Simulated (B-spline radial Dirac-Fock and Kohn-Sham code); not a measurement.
# Fr⁴⁺: non-radiative channels of the M4 vacancy

System: francium as Fr⁴⁺ in the configuration [Xe] 4f14 5d10 6s2 6p3.

Model: independent-particle radiative and Coulomb Auger rates from relativistic LDA hole-state orbitals, with Dirac-Fock energies. Program: a radial atomic solver. Kinetic energies are configuration averages from the vacuum level; the two-hole energies are estimated from single-hole states.

```tsv
transition	kinetic energy (eV)	width (meV)	share (%)
M4-M5O4	3.06	164	5.3
M4-N1N4	1284.4	96.4	3.1
M4-N2N4	1435.8	86.7	2.8
M4-N3N4	1600.3	170	5.5
M4-N1N6	1627.9	50.4	1.6
M4-N4N4	1838.2	157	5.1
M4-N4N5	1869.1	310	10.1
M4-N4N6	2185.4	188	6.1
M4-N4N7	2189.7	224	7.3
M4-N5N6	2214.0	218	7.1
M4-N4O3	2310.6	35.8	1.2
M4-N4O4	2397.7	44.1	1.4
M4-N4O5	2402.6	50.3	1.6
M4-N5O4	2428.5	35.6	1.2
M4-N6N6	2527.6	213	6.9
M4-N6N7	2534.1	614	19.9
```

Channels within a few eV of threshold rest on estimated energies and may be closed in reality. The listed channels hold 86 % of the non-radiative rate. Summed by principal shells, of 3.08 eV in all: MNN 80.7 %, MNO 11.9 %, MMO 6.1 %, MOO 0.6 %, MNP 0.5 %, MMP 0.2 %.

Values without a named source are computed, but for edge energies of neutral atoms, which are taken from tables.
